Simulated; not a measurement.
The protactinium ion Pa+, configuration [Xe] 4f14 5d10 5f2 6s1 6p6 7s2 7p1 (not the ground configuration).

All-electron calculation, scalar-relativistic Kohn-Sham, PBE, spin-polarised, spherical densities, finite nucleus; open shells are filled with parallel spins first (spin-orbit coupling, left out, can overturn this in heavy ions); Fermi nuclear charge, rms radius 5.6995 fm. Program: a radial shooting solver on a logarithmic mesh with Libxc functionals.

Energy parts (hartree):
part                       energy
total                 -27188.6378
kinetic                31792.7723
electron-nucleus      -68618.7373
Hartree                10099.3134
exchange-correlation    -461.9861

Orbitals (lengths in bohr, moments of r in powers of bohr):
| orbital | occ. | eigenvalue (hartree) | <r^2> | <1/r> | <r> |
|---|---|---|---|---|---|
| 1s up | 1 | -4149.111 | 0.0002701 | 120.2 | 0.01388 |
| 1s down | 1 | -4149.108 | 0.0002701 | 120.2 | 0.01388 |
| 2s up | 1 | -773.0593 | 0.004041 | 28.33 | 0.05827 |
| 2s down | 1 | -773.0577 | 0.004041 | 28.33 | 0.05827 |
| 2p up | 3 | -645.1702 | 0.003591 | 23.82 | 0.05412 |
| 2p down | 3 | -645.1685 | 0.003591 | 23.82 | 0.05412 |
| 3s up | 1 | -194.8333 | 0.02588 | 10.46 | 0.1503 |
| 3s down | 1 | -194.8254 | 0.02588 | 10.46 | 0.1503 |
| 3p up | 3 | -159.2069 | 0.02762 | 9.182 | 0.1543 |
| 3p down | 3 | -159.1987 | 0.02762 | 9.182 | 0.1543 |
| 3d up | 5 | -127.6626 | 0.02299 | 8.530 | 0.1403 |
| 3d down | 5 | -127.6561 | 0.02299 | 8.530 | 0.1403 |
| 4s up | 1 | -49.66108 | 0.1199 | 4.559 | 0.3260 |
| 4s down | 1 | -49.65433 | 0.1199 | 4.558 | 0.3260 |
| 4p up | 3 | -38.01022 | 0.1395 | 4.023 | 0.3506 |
| 4p down | 3 | -38.00393 | 0.1395 | 4.023 | 0.3506 |
| 4d up | 5 | -26.06991 | 0.1526 | 3.633 | 0.3642 |
| 4d down | 5 | -26.06299 | 0.1526 | 3.634 | 0.3642 |
| 4f up | 7 | -13.34920 | 0.1539 | 3.287 | 0.3622 |
| 4f down | 7 | -13.33991 | 0.1538 | 3.287 | 0.3622 |
| 5s up | 1 | -11.34256 | 0.5205 | 2.043 | 0.6826 |
| 5s down | 1 | -11.31551 | 0.5193 | 2.045 | 0.6818 |
| 5p up | 3 | -7.77097 | 0.6623 | 1.764 | 0.7684 |
| 5p down | 3 | -7.73474 | 0.6595 | 1.768 | 0.7668 |
| 5d up | 5 | -3.95876 | 0.9323 | 1.457 | 0.9063 |
| 5d down | 5 | -3.90718 | 0.9252 | 1.463 | 0.9028 |
| 6s up | 1 | -2.18461 | 2.459 | 0.8855 | 1.486 |
| 6s down | 0 | -2.10509 | 2.488 | 0.8809 | 1.494 |
| 6p up | 3 | -1.29091 | 3.599 | 0.7212 | 1.793 |
| 6p down | 3 | -1.22692 | 3.690 | 0.7106 | 1.815 |
| 5f up | 2 | -0.58550 | 2.484 | 0.9167 | 1.435 |
| 5f down | 0 | -0.51776 | 2.576 | 0.9110 | 1.455 |
| 6d up | 0 | -0.44233 | 8.075 | 0.4815 | 2.656 |
| 7s up | 1 | -0.44143 | 13.86 | 0.3565 | 3.530 |
| 7s down | 1 | -0.41326 | 13.99 | 0.3567 | 3.543 |
| 6d down | 0 | -0.40769 | 8.320 | 0.4710 | 2.697 |
| 7p up | 1 | -0.26870 | 22.48 | 0.2770 | 4.493 |
| 7p down | 0 | -0.24039 | 23.32 | 0.2735 | 4.571 |

The highest occupied level is 7p up at -7.312 eV. The configuration is held as typed, so some empty levels lie below it. Summed over all electrons, <r^2> = 99.15 bohr^2, which gives a Langevin (diamagnetic) susceptibility term of -78.5 x 10^-6 cm^3/mol. The spin density at the nucleus is 1293 e/bohr^3 (1s 4, 2s 1, 3s -3, 4s 4, 5s -17, 6s 1308, 7s -3). The density falls to 0.001 e/bohr^3 at r = 5.38 bohr. Spin moment in Bohr magnetons: 4.

Time and hardware: the run behind this took 0.46 s of wall time on one thread (processor not recorded).
